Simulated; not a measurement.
Species: Lv I. Configuration: [Rn] 5f14 6d10 7s2 7p4 (a chosen configuration; the ground configuration is not known). Calculated with a radial shooting solver on a logarithmic mesh with Libxc functionals: Dirac Kohn-Sham, LDA (Slater exchange, Perdew-Wang correlation), spin-unpolarised, spherical densities, point nucleus; open shells fill j = l - 1/2 first.

Normalised radial functions P(r) = r R(r) (large component), r in bohr:

r	6p3/2	6d5/2	7s1/2
0.0005084	0.0012	0.0000	0.0566
0.0005966	0.0016	0.0000	0.0607
0.0007058	0.0021	0.0000	0.0650
0.0008282	0.0028	0.0000	0.0692
0.0009719	0.0037	0.0000	0.0733
0.001141	0.0049	0.0000	0.0773
0.001349	0.0065	0.0000	0.0811
0.001583	0.0086	0.0001	0.0843
0.001858	0.0113	0.0001	0.0868
0.00218	0.0148	0.0002	0.0883
0.002559	0.0194	0.0003	0.0886
0.003027	0.0255	0.0004	0.0871
0.003552	0.0331	0.0007	0.0835
0.004168	0.0425	0.0011	0.0773
0.004892	0.0543	0.0017	0.0682
0.005787	0.0697	0.0026	0.0550
0.006791	0.0874	0.0040	0.0386
0.007969	0.1083	0.0060	0.0184
0.009352	0.1324	0.0091	-0.0052
0.01097	0.1591	0.0136	-0.0315
0.01298	0.1886	0.0204	-0.0602
0.01523	0.2157	0.0297	-0.0863
0.01788	0.2387	0.0425	-0.1077
0.02098	0.2526	0.0599	-0.1203
0.02482	0.2513	0.0839	-0.1195
0.02912	0.2280	0.1126	-0.1012
0.03418	0.1776	0.1466	-0.0640
0.04011	0.0973	0.1839	-0.0093
0.04707	-0.0100	0.2202	0.0557
0.05568	-0.1387	0.2494	0.1211
0.06534	-0.2532	0.2585	0.1622
0.07667	-0.3281	0.2379	0.1638
0.08998	-0.3303	0.1778	0.1145
0.1064	-0.2301	0.0694	0.0121
0.1249	-0.0421	-0.0670	-0.1071
0.1466	0.1917	-0.2090	-0.2022
0.172	0.3907	-0.3161	-0.2247
0.2019	0.4626	-0.3435	-0.1464
0.2388	0.3349	-0.2535	0.0261
0.2802	0.0344	-0.0593	0.2066
0.3288	-0.3334	0.1901	0.3079
0.3859	-0.6040	0.4081	0.2591
0.4565	-0.6244	0.5033	0.0468
0.5357	-0.3453	0.4093	-0.2202
0.6286	0.1382	0.1455	-0.4177
0.7377	0.6527	-0.2163	-0.4387
0.8657	1.0254	-0.5747	-0.2547
1.024	1.1607	-0.8483	0.0926
1.202	1.0567	-0.9601	0.4511
1.41	0.8138	-0.9287	0.7242
1.655	0.5379	-0.7938	0.8493
1.958	0.2963	-0.5995	0.8196
2.297	0.1432	-0.4138	0.6827
2.696	0.0585	-0.2584	0.5001
3.164	0.0199	-0.1453	0.3236
3.713	0.0055	-0.0729	0.1843
4.392	0.0011	-0.0307	0.0879
5.154	0.0002	-0.0116	0.0370
6.048	0.0000	-0.0037	0.0131
7.098	0.0000	-0.0010	0.0038
8.396	0.0000	-0.0002	0.0008
9.853	0.0000	0.0000	0.0001
11.56	0.0000	0.0000	0.0000

6p3/2: eigenvalue -80.261 eV, 4 radial nodes at r = 0.0464, 0.129, 0.284, 0.603 bohr, <r> = 1.11 bohr, 90 % of the charge inside 1.57 bohr. 6d5/2: eigenvalue -22.435 eV, 3 radial nodes at r = 0.116, 0.291, 0.672 bohr, <r> = 1.46 bohr, 90 % of the charge inside 2.16 bohr. 7s1/2: eigenvalue -20.773 eV, 6 radial nodes at r = 0.00904, 0.0411, 0.108, 0.233, 0.470, 0.983 bohr, <r> = 1.96 bohr, 90 % of the charge inside 2.83 bohr.

The calculation behind this needed 0.33 s of wall time on one thread (processor not recorded).
